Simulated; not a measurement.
Program: an electronic-structure code.

The input (input.yaml):

```yaml
crystal:
  periodic: [false, false, false]
  atoms:
    - { symbol: Ga, position_ang: [0.00183, 0.192187, 0.156239] }
    - { symbol: Cl, position_ang: [-0.015196, 0.866234, 2.231087] }
    - { symbol: H, position_ang: [1.428355, 0.07959, -0.489525] }
    - { symbol: H, position_ang: [-1.418349, -0.003909, -0.483752] }
    - { symbol: H, position_ang: [0.078209, -2.349896, 0.520732] }
    - { symbol: H, position_ang: [0.069852, -2.065906, 1.238619] }
basis:
  gaussian: { orbitals: def2-SVP }
hamiltonian:
  xc: pbe
neb:
  order_check: false
  images: 5
  f_tol: 0.03
  max_iterations: 8
  spring: { min: 2.0, max: 10.0 }
  final_atoms:
    - { symbol: Ga, position: [0.02021598, -0.45680707, -0.37318105] }
    - { symbol: Cl, position: [0.01257256, -0.03513148, 2.37522712] }
    - { symbol: H, position: [1.37066927, 0.31806697, -0.64501232] }
    - { symbol: H, position: [-1.37521, 0.23556875, -0.64054059] }
    - { symbol: H, position: [0.06763639, -2.02164381, -0.1038584] }
    - { symbol: H, position: [0.04881681, -1.32175336, 2.56076522] }
  initial_path: idpp
```

Launched with:

```bash
$ dft run input.yaml --threads 1 --pin off --max-ram 2048MiB --backend cpu --events-out ev --progress --plain --runs-dir out
```

Task: Does this input run?

Result: The program refused the input.

```
Error: 6 input errors — fix all and re-run
  1. invalid value for `neb.final_atoms`: atom 0 takes position alone, and under basis.gaussian position_ang alone
  2. invalid value for `neb.final_atoms`: atom 1 takes position alone, and under basis.gaussian position_ang alone
  3. invalid value for `neb.final_atoms`: atom 2 takes position alone, and under basis.gaussian position_ang alone
  4. invalid value for `neb.final_atoms`: atom 3 takes position alone, and under basis.gaussian position_ang alone
  5. invalid value for `neb.final_atoms`: atom 4 takes position alone, and under basis.gaussian position_ang alone
  6. invalid value for `neb.final_atoms`: atom 5 takes position alone, and under basis.gaussian position_ang alone
```

Run time: the PBE/def2-SVP path search behind this (6 atoms in its input) lasted 0.02 s of wall time on one thread of Arm Neoverse V2. The host was shared, so the time is rough. The program was a development build.
